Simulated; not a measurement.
Problem. Charge is removed step by step from the 5p (averaged over the sub-levels emptied) level of Re, starting from [Xe] 4f14 5d5 6s2. Code: a radial shooting solver on a logarithmic mesh with Libxc functionals. Model: Dirac Kohn-Sham, PBE, spin-unpolarised, spherical densities, finite nucleus; open shells are shared between the two j in proportion to 2j + 1; Fermi nuclear charge, rms radius 5.3698 fm. At the starting occupation the eigenvalue is -47.623 eV. Estimate the energy to remove one whole electron from this level, the eigenvalue at the end, and how far E(n) bends from a straight line.

Solution. Delta-SCF 53.588 eV; final eigenvalue -59.920 eV; the deviation from the straight line is -1.540 eV at 0.5 electron removed, the largest on the grid computed. Slater's transition state (half an electron removed) gives 53.497 eV. Integrating minus the eigenvalue over the occupation (Janak's theorem) gives 53.588 eV. The mean slope of the eigenvalue, de/dn, is 12.3 eV per electron.

Timing: 9 timed runs behind this took 0.15 to 0.17 s of wall time each (median 0.16 s), on one thread (processor not recorded).
